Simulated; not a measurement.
Reactions of ClGeH$_{3}$O$_{2}$S, SMILES `[OH][Ge]([OH])([SH])[Cl]`.

Gas-phase electronic energies from the program, PBE0-D4/def2-TZVP geometries. CCSD(T)/CBS adds triple-zeta CCSD(T) − MP2 to the extrapolated MP2 energy (def2 sets, frozen cores). This one scheme is used for every species, atoms too. Open shells (•) are unrestricted, without spin–orbit coupling. Spin–orbit coupling would lower the free atoms: a little for Cl, O, S; clearly for Ge. Bonds to Ge are less sure, by a few kJ/mol each and by 10 to 20 or more in all where they break to atoms, as the def2 sets lack core-valence functions. Scalar relativity is left out up to krypton. One conformer a species, not always the lowest.

| reaction | CCSD(T)/CBS(def2) (eV) |
| --- | --- |
| `[OH][Ge]([OH])([SH])[Cl]` + H₂O → `[OH][Ge]([OH])([OH])[Cl]` + H₂S | 0.08 |
| `[OH][Ge]([OH])([SH])[Cl]` + H₂ → `[OH][GeH]([OH])[Cl]` + H₂S | 0.27 |
| `[OH][Ge]([OH])([SH])[Cl]` → Cl• + Ge• + 3 H• + 2 O• + S• | 28.00 |
| `[OH][Ge]([OH])([SH])[Cl]` + HCl → `[OH][Ge]([OH])([Cl])[Cl]` + H₂S | ? |
| `[OH][Ge]([OH])([SH])[Cl]` + H–F → `[OH][Ge]([OH])([F])[Cl]` + H₂S | ? |
| `[OH][Ge]([OH])([SH])[Cl]` → `OO` + `[SH][Ge][Cl]` | 4.83 |
| `[OH][Ge]([OH])([SH])[Cl]` → `[OH][Ge]([OH])[Cl]`• + `[SH]`• | 3.63 |
| `[OH][Ge]([OH])([SH])[Cl]` + CH₄ → `[CH3][Ge]([OH])([OH])[Cl]` + H₂S | ? |
| `[OH][Ge]([OH])([SH])[Cl]` + SiH₄ → `[OH][Ge]([OH])([SiH3])[Cl]` + H₂S | 0.26 |

**Question.** Fill in the missing values. (Best estimate.)

**Answer.** The calculation gave: `[OH][Ge]([OH])([SH])[Cl]` + HCl → `[OH][Ge]([OH])([Cl])[Cl]` + H₂S: -0.22 eV; `[OH][Ge]([OH])([SH])[Cl]` + H–F → `[OH][Ge]([OH])([F])[Cl]` + H₂S: -0.14 eV; `[OH][Ge]([OH])([SH])[Cl]` + CH₄ → `[CH3][Ge]([OH])([OH])[Cl]` + H₂S: +0.43 eV.

Largest T1 diagnostic: 0.014, for `[OH][Ge]([OH])[Cl]`•.

Wall times of runs on species here (2 to 10 atoms): PBE0-D4/def2-TZVP vibrational analysis (15 runs), 0.15 s to 3.6 min each on 2 to 4 threads; PBE0-D4/def2-TZVP relaxation (18 runs), 0.15 to 64 s each on 2 to 4 threads, plus one NVIDIA H100 GPU for 2 of the runs. They ran on various AMD EPYC and Arm Neoverse processors (where recorded). Some hosts and some GPUs were shared, and the program was a development build.
